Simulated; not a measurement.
The numbers below are computed, except where a source is named.
Db IV, 102 electrons, occupied as [Hg] 5f14 6p5 6d2 6f1 (not the ground configuration). Level of theory: scalar-relativistic Kohn-Sham, HCTH/407, spin-unpolarised, spherical densities, finite nucleus; Fermi nuclear charge, rms radius 5.96 fm (estimated from 0.836 A^(1/3) + 0.57 fm) (a radial shooting solver on a logarithmic mesh with Libxc functionals).

Unscreened Slater integrals over Kohn-Sham orbitals (cm^-1). Empty in this configuration: 7s.

\begin{tabular}{lr}
integral & value \\ \hline
F0(6f,6f) & 47648 \\
F2(6f,6f) & 25557 \\
F4(6f,6f) & 16884 \\
F6(6f,6f) & 12425 \\
F0(6f,6d) & 58943 \\
F2(6f,6d) & 20013 \\
F4(6f,6d) & 10664 \\
G1(6f,6d) & 15466 \\
G3(6f,6d) & 9616.8 \\
G5(6f,6d) & 6851.5 \\
F0(6f,5f) & 61637 \\
F2(6f,5f) & 7212.5 \\
F4(6f,5f) & 2445.8 \\
F6(6f,5f) & 1404.6 \\
G0(6f,5f) & 1484.9 \\
G2(6f,5f) & 1657.6 \\
G4(6f,5f) & 1298.3 \\
G6(6f,5f) & 1021.5 \\
F0(6f,6p) & 60478 \\
F2(6f,6p) & 12868 \\
G2(6f,6p) & 3138.7 \\
G4(6f,6p) & 2290.2 \\
F0(6f,7s) & 56711 \\
G3(6f,7s) & 16989 \\
F0(6d,6d) & 102540 \\
F2(6d,6d) & 55383 \\
F4(6d,6d) & 37281 \\
F0(6d,5f) & 126640 \\
F2(6d,5f) & 39498 \\
F4(6d,5f) & 20216 \\
G1(6d,5f) & 16671 \\
G3(6d,5f) & 13973 \\
G5(6d,5f) & 10974 \\
F0(6d,6p) & 117200 \\
F2(6d,6p) & 57789 \\
G1(6d,6p) & 64415 \\
G3(6d,6p) & 40706 \\
F0(6d,7s) & 86425 \\
G2(6d,7s) & 30859 \\
F0(5f,5f) & 225550 \\
F2(5f,5f) & 113560 \\
F4(5f,5f) & 74926 \\
F6(5f,5f) & 55338 \\
F0(5f,6p) & 167060 \\
F2(5f,6p) & 69929 \\
G2(5f,6p) & 39019 \\
G4(5f,6p) & 29966 \\
F0(5f,7s) & 98396 \\
G3(5f,7s) & 5480.7 \\
F0(6p,6p) & 144280 \\
F2(6p,6p) & 79371 \\
F0(6p,7s) & 93253 \\
G1(6p,7s) & 11403 \\
F0(7s,7s) & 77904 \\
\end{tabular}

Derived for the open shells (J is the average intra-shell exchange parameter used in DFT+U). 6p: J = F2/5 = 15870 cm^-1. 6d: Racah B = F2/49 - 5 F4/441 = 707.6 cm^-1, C = 35 F4/441 = 2959 cm^-1, C/B = 4.18, F4/F2 = 0.673, J = (F2 + F4)/14 = 6619 cm^-1. 6f: F4/F2 = 0.661, F6/F2 = 0.486, J = (286 F2 + 195 F4 + 250 F6)/6435 = 2130 cm^-1.

Time and hardware: the run behind this took 0.28 s on one thread of Arm Neoverse N1. The host was shared with other jobs, which can slow a run.
